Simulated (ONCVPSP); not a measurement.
# What one change does to a pseudopotential (plutonium (Pu), ONCV)

```json
{
  "Element": "plutonium",
  "Generator": "ONCVPSP 4.0.1",
  "Type": "optimised norm-conserving Vanderbilt (ONCV)",
  "Functional": "PBEsol",
  "Relativity": "scalar-relativistic",
  "Frozen core": "[Xe] 4f14 5d10",
  "Valence charge": "16",
  "Reference configuration": "5f6 6s2 6p6 7s1.75 7p0.25",
  "Partial waves": "6s+7s: rc 2.00 bohr, ncon 4, nbas 8, qcut 5.6 1/bohr, 2 projectors; 6p+7p: rc 3.35 bohr, ncon 4, nbas 8, qcut 4.7 1/bohr, 2 projectors; d scattering state at 0.16 Ha: rc 2.55 bohr, ncon 4, nbas 7, qcut 4.5 1/bohr, 2 projectors, debl 0.5 Ha; 5f: rc 1.20 bohr, ncon 4, nbas 8, qcut 10.6 1/bohr, 3 projectors, debl 0.5 Ha",
  "Local potential": "polynomial inside 1.15 bohr (lpopt 5, dvloc0 0 Ha)",
  "Core correction": "none"
}
```

In the d channel the program set the typed energies aside and used 0.050, 0.550 Ha.

Change: p: nproj 4.

Cutoffs: the cutoffs (Ha) at which the residual kinetic energy of the hardest occupied pseudo-wave falls to 1 and 0.1 mHa per electron; they do not see the model core or the augmentation charge, which bear on the density cutoff. Errors are all-electron minus pseudo energies relative to the spin-unpolarised reference configuration.

Problem. Predict the effect on cutoff, ghosts and configuration errors.

Solution. The potential gets neither clearly harder nor softer (55 Ha and 160 Ha → 55 Ha and 160 Ha); the bound ghosts move from f, p, s to f, s; the errors of the 4 common tests hardly move; the range in which the p phases agree widens (upper end 2.2 → at the end of the scan).

```csv
quantity,base,changed
"cutoff, loose",55 Ha,55 Ha
"cutoff, tight",160 Ha,160 Ha
bound ghosts,"s, p, f","s, f"
GHOST(+) flags under 300 eV,d at 53.5 eV,"p at 47.9 eV, d at 53.5 eV"
"error for 5f6 6s2 6p6 7s2 7p0, meV [ΔE -0.74 eV]",+0.3,+0.3
"error for 5f6 6s2 6p6 7s1 7p0, meV [ΔE 5.61 eV]",-4.1,-4.1
"error for 5f6 6s2 6p6 7s0 7p0, meV [ΔE 17.26 eV]",-12,-12
"error for 5f6 6s2 6p6 7s1 7p1, meV [ΔE 2.30 eV]",-1.9,-1.8
s: phases at 2.02 bohr within 0.05 rad from the reference energy up to (Ha; the scan ends near 5),to the end of the scan,to the end of the scan
p: phases at 3.41 bohr within 0.05 rad from the reference energy up to (Ha; the scan ends near 5),2.2,to the end of the scan
d: phases at 2.59 bohr within 0.05 rad from the reference energy up to (Ha; the scan ends near 5),1.8,1.8
f: phases at 1.22 bohr within 0.05 rad from the reference energy up to (Ha; the scan ends near 5),to the end of the scan,to the end of the scan
```

 A true bound ghost makes a file unfit for plane-wave use even where its test errors are small: the radial tests pick states by their node count and pass the ghost by.

The phases are scanned on a grid, which can step over a narrow ghost, so a range of agreement may be shorter than given.

Time and hardware: of two timed runs behind this, the shorter took 7.5 s of wall time and the longer 8.3 s, on one thread (processor not recorded).
